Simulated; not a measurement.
Species: the californium ion Cf3+. Configuration: [Rn] 5f9. Method: scalar-relativistic Kohn-Sham, r2SCAN, spin-polarised, spherical densities, finite nucleus; open shells are filled with parallel spins first (spin-orbit coupling, left out, can overturn this in heavy ions); meta-GGA in the generalised Kohn-Sham scheme; Fermi nuclear charge, rms radius 5.84 fm (estimated from 0.836 A^(1/3) + 0.57 fm); computed with a radial shooting solver on a logarithmic mesh with Libxc functionals.

Normalised radial functions P(r) = r R(r), r in bohr:

| r | 6s up | 6d up | 7s up |
|---|---|---|---|
| 0.001517 | 0.1061 | 0.0000 | 0.0439 |
| 0.00178 | 0.1146 | 0.0001 | 0.0475 |
| 0.002072 | 0.1225 | 0.0001 | 0.0507 |
| 0.002432 | 0.1303 | 0.0001 | 0.0540 |
| 0.002831 | 0.1369 | 0.0002 | 0.0567 |
| 0.003322 | 0.1425 | 0.0003 | 0.0590 |
| 0.003867 | 0.1459 | 0.0004 | 0.0604 |
| 0.004538 | 0.1467 | 0.0006 | 0.0607 |
| 0.005283 | 0.1440 | 0.0009 | 0.0596 |
| 0.0062 | 0.1366 | 0.0014 | 0.0565 |
| 0.007218 | 0.1241 | 0.0020 | 0.0514 |
| 0.00847 | 0.1045 | 0.0030 | 0.0433 |
| 0.009861 | 0.0788 | 0.0044 | 0.0326 |
| 0.01157 | 0.0441 | 0.0066 | 0.0182 |
| 0.01347 | 0.0040 | 0.0095 | 0.0016 |
| 0.01568 | -0.0417 | 0.0136 | -0.0173 |
| 0.0184 | -0.0932 | 0.0196 | -0.0386 |
| 0.02142 | -0.1411 | 0.0273 | -0.0585 |
| 0.02514 | -0.1842 | 0.0383 | -0.0763 |
| 0.02927 | -0.2107 | 0.0517 | -0.0872 |
| 0.03435 | -0.2145 | 0.0693 | -0.0888 |
| 0.03999 | -0.1880 | 0.0891 | -0.0777 |
| 0.04693 | -0.1240 | 0.1123 | -0.0512 |
| 0.05463 | -0.0311 | 0.1343 | -0.0127 |
| 0.06411 | 0.0882 | 0.1538 | 0.0367 |
| 0.07463 | 0.2002 | 0.1639 | 0.0831 |
| 0.08758 | 0.2842 | 0.1592 | 0.1177 |
| 0.102 | 0.2998 | 0.1342 | 0.1239 |
| 0.1196 | 0.2251 | 0.0825 | 0.0925 |
| 0.1393 | 0.0696 | 0.0109 | 0.0277 |
| 0.1635 | -0.1447 | -0.0788 | -0.0612 |
| 0.1903 | -0.3296 | -0.1605 | -0.1372 |
| 0.2233 | -0.4194 | -0.2181 | -0.1729 |
| 0.26 | -0.3478 | -0.2233 | -0.1409 |
| 0.3051 | -0.1062 | -0.1627 | -0.0383 |
| 0.3552 | 0.2093 | -0.0466 | 0.0931 |
| 0.4135 | 0.4875 | 0.1023 | 0.2051 |
| 0.4852 | 0.6050 | 0.2513 | 0.2440 |
| 0.5648 | 0.4775 | 0.3396 | 0.1768 |
| 0.6629 | 0.1152 | 0.3385 | 0.0119 |
| 0.7717 | -0.3361 | 0.2375 | -0.1777 |
| 0.9056 | -0.7663 | 0.0449 | -0.3315 |
| 1.054 | -1.0161 | -0.1816 | -0.3724 |
| 1.237 | -1.0650 | -0.4173 | -0.2785 |
| 1.44 | -0.9389 | -0.5988 | -0.0784 |
| 1.69 | -0.7044 | -0.7166 | 0.1921 |
| 1.968 | -0.4654 | -0.7477 | 0.4383 |
| 2.309 | -0.2578 | -0.7014 | 0.6226 |
| 2.688 | -0.1252 | -0.6006 | 0.6927 |
| 3.154 | -0.0483 | -0.4623 | 0.6551 |
| 3.672 | -0.0159 | -0.3242 | 0.5348 |
| 4.309 | -0.0039 | -0.1966 | 0.3688 |
| 5.017 | -0.0008 | -0.1067 | 0.2215 |
| 5.887 | -0.0001 | -0.0477 | 0.1081 |
| 6.854 | 0.0000 | -0.0185 | 0.0452 |
| 8.043 | 0.0000 | -0.0055 | 0.0143 |
| 9.363 | 0.0000 | -0.0014 | 0.0037 |

6s up: eigenvalue -87.216 eV, 5 radial nodes at r = 0.0137, 0.0571, 0.147, 0.322, 0.690 bohr, <r> = 1.29 bohr, 90 % of the charge inside 1.83 bohr. 6d up (empty): eigenvalue -23.221 eV, 3 radial nodes at r = 0.142, 0.373, 0.934 bohr, <r> = 2.29 bohr, 90 % of the charge inside 3.40 bohr. 7s up (empty): eigenvalue -23.030 eV, 6 radial nodes at r = 0.0137, 0.0570, 0.147, 0.319, 0.669, 1.51 bohr, <r> = 3.00 bohr, 90 % of the charge inside 4.24 bohr.

Timing: the calculation behind this took 0.37 s (wall time) on one thread (processor not recorded).
